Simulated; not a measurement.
Reactions of C2H6FIn (`[CH3][InH][CH2]F`).

Computed with an electronic-structure code on PBE0-D4/def2-TZVP structures; ΔE is electronic, products minus reactants. CCSD(T)/CBS is the MP2 limit (def2-TZVPP, def2-QZVPP) plus CCSD(T) − MP2 in def2-TZVPP, frozen cores. This one scheme is used for every species. Functionals use def2-TZVPP. def2 core potentials past Kr. For Ga, I, In outer-core shells are correlated without core-valence functions, which leaves a few kJ/mol of doubt a bond. Scalar relativity is left out up to krypton. Each species was taken in one conformer, which may not be the lowest.

```json
{"reaction": "`[CH3][InH][CH2]F` + `[OH][Ga]([Cl])[Cl]` → `C[O][Ga]([Cl])[Cl]` + `F[CH2][InH2]`", "PBE-D4 (eV)": "0.84", "PBE0-D4 (eV)": "0.84", "CCSD(T)/CBS(def2) (eV)": "0.93"}
{"reaction": "`[CH3][InH][CH2]F` + `CCO` → `CCOCF` + `[CH3][InH2]`", "PBE-D4 (eV)": "-0.06", "PBE0-D4 (eV)": "-0.10", "CCSD(T)/CBS(def2) (eV)": "-0.03"}
{"reaction": "`[CH3][InH][CH2]F` + `[CH3][Al]([CH3])[C]#N` → `[CH3][InH][C]#N` + `[CH3][Al]([CH3])[CH2]F`", "PBE-D4 (eV)": "0.14", "PBE0-D4 (eV)": "0.12", "CCSD(T)/CBS(def2) (eV)": "0.12"}
{"reaction": "`[CH3][InH][CH2]F` + `CN[SiH]([SiH3])Cl` → `CN(C)[SiH]([SiH3])Cl` + `F[CH2][InH2]`", "PBE-D4 (eV)": "0.50", "PBE0-D4 (eV)": "0.49", "CCSD(T)/CBS(def2) (eV)": "0.58"}
{"reaction": "`[CH3][InH][CH2]F` + `C=C(Cl)I` → `F[CH2][InH][I]` + `C=C(C)Cl`", "PBE-D4 (eV)": "-2.15", "PBE0-D4 (eV)": "-2.28", "CCSD(T)/CBS(def2) (eV)": "-2.22"}
{"reaction": "`[CH3][InH][CH2]F` + CH₃NH₂ → `C[NH][InH][CH3]` + `CF`", "PBE-D4 (eV)": "-0.55", "PBE0-D4 (eV)": "-0.55", "CCSD(T)/CBS(def2) (eV)": "-0.65"}
{"reaction": "`[CH3][InH][CH2]F` + `[SiH3]C[SiH2]I` → `[CH3][InH][CH2][SiH3]` + `FC[SiH2]I`", "PBE-D4 (eV)": "0.04", "PBE0-D4 (eV)": "0.03", "CCSD(T)/CBS(def2) (eV)": "-0.01"}
{"reaction": "`[CH3][InH][CH2]F` + `CC[SiH](Cl)O[SiH3]` → `F[CH2][InH][SiH3]` + `CC[SiH](Cl)OC`", "PBE-D4 (eV)": "1.30", "PBE0-D4 (eV)": "1.38", "CCSD(T)/CBS(def2) (eV)": "1.60"}
{"reaction": "`[CH3][InH][CH2]F` + `F[SiH2]OP` → `[CH3][InH][PH2]` + `FCO[SiH2]F`", "PBE-D4 (eV)": "-0.68", "PBE0-D4 (eV)": "-0.71", "CCSD(T)/CBS(def2) (eV)": "-0.59"}
{"reaction": "`[CH3][InH][CH2]F` + `N[SiH]1[SiH2]S1` → `[CH3][In]([NH2])[CH2]F` + `[SiH2]1[SiH2]S1`", "PBE-D4 (eV)": "0.36", "PBE0-D4 (eV)": "0.41", "CCSD(T)/CBS(def2) (eV)": "0.30"}
```

Largest T1 diagnostic: 0.015, for `C[NH][InH][CH3]`.

Wall-clock times of runs on species here (5 to 16 atoms): PBE-D4/def2-TZVPP single point (30 runs), 0.7 to 16 s each on 2 to 8 threads, plus one NVIDIA H100 GPU for 2 of the runs; CCSD(T)/def2-QZVPP single point (2 runs), 16 to 19 s each on 2 threads, plus one NVIDIA H100 GPU for one of the runs; PBE0-D4/def2-TZVP relaxation (30 runs), 4.2 s to 3.4 min each on 2 to 8 threads, plus one NVIDIA H100 GPU for 2 of the runs; PBE0-D4/def2-TZVP vibrational analysis (23 runs), 7.5 s to 9.1 min each on 2 to 8 threads, plus one NVIDIA H100 GPU for one of the runs. They ran on various AMD EPYC, Arm Neoverse and Intel Xeon processors (where recorded). Some hosts and some GPUs were shared with other jobs. The program was a development build.
